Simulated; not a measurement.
Results of a calculation; reference values are marked as such.
All-electron atom: Fl in [Rn] 5f14 6d10 7s2 7p1 7d1 (a chosen configuration; the ground configuration is not known). Code: a radial shooting solver on a logarithmic mesh with Libxc functionals. Model: non-relativistic Kohn-Sham, PW91, spin-polarised, spherical densities, point nucleus; open shells are filled with parallel spins first (spin-orbit coupling, left out, can overturn this in heavy ions); relativity is left out, which matters for an element this heavy.

Local quantities along the radius. ELF = 1/(1 + alpha^2) is the electron localisation function; alpha = (tau - tau_W)/tau_unif compares the Pauli kinetic energy density with that of the uniform gas (summed over spins).

r (bohr)	ELF	alpha
0.001053	0.999	0.02908
0.001497	0.999	0.03334
0.002129	0.998	0.04050
0.003003	0.997	0.05305
0.00427	0.994	0.07843
0.006071	0.982	0.1358
0.008564	0.927	0.2807
0.01218	0.681	0.6842
0.01731	0.359	1.335
0.02442	0.442	1.124
0.03473	0.686	0.6769
0.04938	0.574	0.8607
0.06965	0.404	1.216
0.09904	0.638	0.7537
0.1408	0.445	1.116
0.1986	0.539	0.9253
0.2825	0.636	0.7568
0.4016	0.298	1.533
0.5665	0.713	0.6348
0.8056	0.347	1.373
1.145	0.628	0.7702
1.629	0.554	0.8963
2.297	0.273	1.633
3.267	0.424	1.165
4.645	0.175	2.175
6.552	0.058	4.035
9.316	0.050	4.357
13.25	0.016	7.759
18.69	0.002	21.74

On this mesh the ELF has minima near r = 0.021, 0.070, 0.17, 0.40, 0.81, 2.3 bohr, which separate the shells, and maxima near 0.035 (0.69), 0.099 (0.64), 0.24 (0.70), 0.57 (0.71), 1.4 (0.68), 3.3 (0.42).

Self-consistent cycle (total energy in hartree, residual of the potential): 1: -42697.41654, 7e+00; 2: -42699.02674, 4e+00; 3: -42699.47212, 9e-01; 4: -42699.47692, 9e-02; 5: -42699.47772, 8e-03; 6: -42699.47773, 1e-03; 7: -42699.47773, 2e-04; 8: -42699.47773, 1e-04; 9: -42699.47773, 2e-05; 10: -42699.47773, 9e-06; 11: -42699.47773, 5e-06; 12: -42699.47773, 1e-06; 13: -42699.47773, 9e-08; 14: -42699.47773, 2e-08.

Cost: the calculation behind this took 0.45 s on one thread (processor not recorded).
